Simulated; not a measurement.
Cm4+, 92 electrons, occupied as [Rn] 5f6 (the NIST ground configuration).

All-electron calculation, scalar-relativistic Kohn-Sham, LDA (Slater exchange, Perdew-Wang correlation), spin-polarised, spherical densities, finite nucleus; open shells are filled with parallel spins first (spin-orbit coupling, left out, can overturn this in heavy ions); Fermi nuclear charge, rms radius 5.8153 fm. Program: a radial shooting solver on a logarithmic mesh with Libxc functionals.

Energy parts (Ry):
total: -62362.7849
kinetic: 74598.7330
electron-nucleus: -158754.1699
Hartree: 22779.6340
exchange-correlation: -986.9821

Orbitals (lengths in bohr, moments of r in powers of bohr; r(max) is where P^2 peaks):
orbital,occ.,eigenvalue (Ry),r(max)
1s down,1,-9455.585,0.007518
1s up,1,-9455.585,0.007518
2s up,1,-1800.307,0.04522
2s down,1,-1800.304,0.04522
2p up,3,-1474.582,0.03910
2p down,3,-1474.579,0.03910
3s up,1,-463.2810,0.1283
3s down,1,-463.2256,0.1283
3p up,3,-373.7489,0.1321
3p down,3,-373.6914,0.1321
3d up,5,-300.7577,0.1082
3d down,5,-300.7110,0.1082
4s up,1,-123.3552,0.2850
4s down,1,-123.3142,0.2850
4p up,3,-94.13793,0.3067
4p down,3,-94.09985,0.3067
4d up,5,-66.40809,0.3093
4d down,5,-66.36617,0.3093
4f up,7,-37.65180,0.2660
4f down,7,-37.59326,0.2660
5s up,1,-30.55548,0.5852
5s down,1,-30.37371,0.5844
5p up,3,-21.29714,0.6524
5p down,3,-21.07119,0.6511
5d up,5,-12.00470,0.7315
5d down,5,-11.74265,0.7294
6s up,1,-7.08609,1.221
6s down,1,-6.85065,1.225
6p up,3,-4.74311,1.450
6p down,3,-4.56783,1.462
5f up,6,-3.51494,0.9085
5f down,0,-3.25745,0.9076

The highest occupied level is 5f up at -47.823 eV. For comparison, the ionisation energy in NIST's Atomic Spectra Database is 51 eV (theoretical). In exact Kohn-Sham theory the highest level is minus the ionisation energy, but local and semilocal functionals leave it too shallow, through self-interaction and a potential that decays too fast; potentials with the right tail come closer.

The run behind this took 0.42 s of wall time on one thread (processor not recorded).
